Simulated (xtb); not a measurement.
Someone meant to run xtb 6.7.1 with GFN2-xTB with ALPB(water) on C6H11O, doublet, at a GFN2-xTB geometry.

xtb was given this input:
```
$ xtb mol.xyz --gfn 2 --chrg 0 --uhf 1 --alpb water --iterations 3 --json

# file mol.xyz
18

C     -1.65634730     1.87644218    -0.36374093
C     -0.95294037     0.59143025    -0.45007657
C     -1.88348433    -0.59191470    -0.19904834
C      0.21475076     0.58077831     0.60352342
C      1.13290251    -0.58691461     0.34703274
C      2.26085605    -0.29995557    -0.61177397
O      0.96462992    -1.67010032     0.85157167
H     -2.48157420     1.99773403     0.31076320
H     -1.25949758     2.75053785    -0.84352557
H     -0.48813316     0.49254899    -1.43902477
H     -2.62839017    -0.65616209    -0.98871208
H     -2.39751921    -0.47206496     0.75176355
H     -1.32384492    -1.52292057    -0.17051116
H     -0.22966139     0.49164889     1.59477409
H      0.76497174     1.51843168     0.52816450
H      1.89641650     0.24134051    -1.48135408
H      2.73905432    -1.22539475    -0.92137717
H      2.99671484     0.32590792    -0.10903183
```

What the program printed (banner, timings and long lists left out):

```
          :  Broyden damping             0.4000000          :
          :  net charge                          0          :
          :  unpaired electrons                  1          :
          ...................................................
ERROR STOP

Error termination. Backtrace:

 iter      E             dE          RMSdq      gap      omega  full diag
   1    -22.6772562 -0.226773E+02  0.371E+00    2.10       0.0  T
   2    -22.7318595 -0.546034E-01  0.186E+00    1.59       1.0  T
   3    -22.7349374 -0.307788E-02  0.106E+00    2.16       1.0  T

   *** convergence criteria cannot be satisfied within 3 iterations ***

         #    Occupation            Energy/Eh            Energy/eV
      -------------------------------------------------------------
         1        2.0000           -0.7156469             -19.4737
       ...           ...                  ...                  ...
        15        2.0000           -0.4679899             -12.7347
        16        2.0000           -0.4657472             -12.6736
        17        2.0000           -0.4487433             -12.2109
        18        2.0000           -0.4474635             -12.1761
        19        2.0000           -0.4365727             -11.8797
        20        2.0000           -0.3986520             -10.8479
        21        1.0000           -0.3224880              -8.7753 (HOMO)
        22                         -0.2430126              -6.6127 (LUMO)
        23                          0.0731682               1.9910
        24                          0.0890774               2.4239
        25                          0.1000139               2.7215
        26                          0.1230257               3.3477
       ...                                ...                  ...
        39                          0.6330188              17.2253
      -------------------------------------------------------------
                  HL-Gap            0.0794753 Eh            2.1626 eV
             Fermi-level           -0.3216601 Eh           -8.7528 eV

########################################################################
[ERROR] Program stopped due to fatal error
-3- Single point calculation terminated
-2- xtb_calculator_singlepoint: Electronic structure method terminated
-1- scf: Self consistent charge iterator did not converge
########################################################################

abnormal termination of xtb
```

Diagnose this run.

--iterations 3 is too few SCF cycles. The run doesn't converge: `-1- scf: Self consistent charge iterator did not converge`. Mend: leave the default.
```diff
-$ xtb mol.xyz --gfn 2 --chrg 0 --uhf 1 --alpb water --iterations 3 --json
+$ xtb mol.xyz --gfn 2 --chrg 0 --uhf 1 --alpb water --json
```
The mended run converges in 10 cycles to an electronic energy (the E column above) of -22.73767 Eh; the total energy, which adds the repulsion term, is -22.43377 Eh.
